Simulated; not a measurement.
**C3H8AlCl: where a starting geometry ends**

The starting geometry of this gas-phase singlet was optimised with GFN2-xTB; its bonds are those of `C[CH2][Al]([CH3])[Cl]`.

```csv
atom,x (Å),y (Å),z (Å)
C,0.9027,-0.0253,0.6576
C,0.4384,-0.9034,-0.5121
C,-1.7840,2.1126,-0.1915
Al,-0.2279,1.6102,0.9490
Cl,0.2726,2.8363,2.4963
H,1.9490,0.2697,0.4864
H,0.9360,-0.6363,1.5721
H,0.4166,-0.3311,-1.4378
H,-0.5662,-1.2824,-0.3333
H,1.1030,-1.7560,-0.6551
H,-2.6141,2.4856,0.4181
H,-1.5319,2.9225,-0.8838
H,-2.1668,1.2896,-0.7980
```

Problem. Predict what it relaxes into with PBE-D3(BJ)/def2-SVP.

Solution. It keeps its bonds, and is `C[CH2][Al]([CH3])[Cl]`.

The energy falls by 0.16 eV over 19 steps:

```tsv
step	E − E(last) (eV)
1	0.161
3	0.001
5	0.000
7	0.000
9	0.000
11	0.000
13	0.000
15	0.000
17	0.000
19	0.000
```

Final geometry (Å):

```xyz
13

C     0.8680   -0.0159    0.6372
C     0.4506   -0.9333   -0.5232
C    -1.7884    2.1161   -0.1680
Al   -0.2311    1.5958    0.8991
Cl    0.3455    2.9051    2.4855
H     1.9235    0.3201    0.5177
H     0.8709   -0.5734    1.6020
H     0.4802   -0.4071   -1.5005
H    -0.5852   -1.3140   -0.4003
H     1.1103   -1.8222   -0.6168
H    -2.6458    2.4010    0.4769
H    -1.5507    3.0088   -0.7863
H    -2.1203    1.3110   -0.8552
```

Frequencies at the end are all real (lowest 24 cm⁻¹). Run with an electronic-structure code, 18 s on 2 threads of Intel(R) Xeon(R) 6975P-C (Granite Rapids) (shared host).
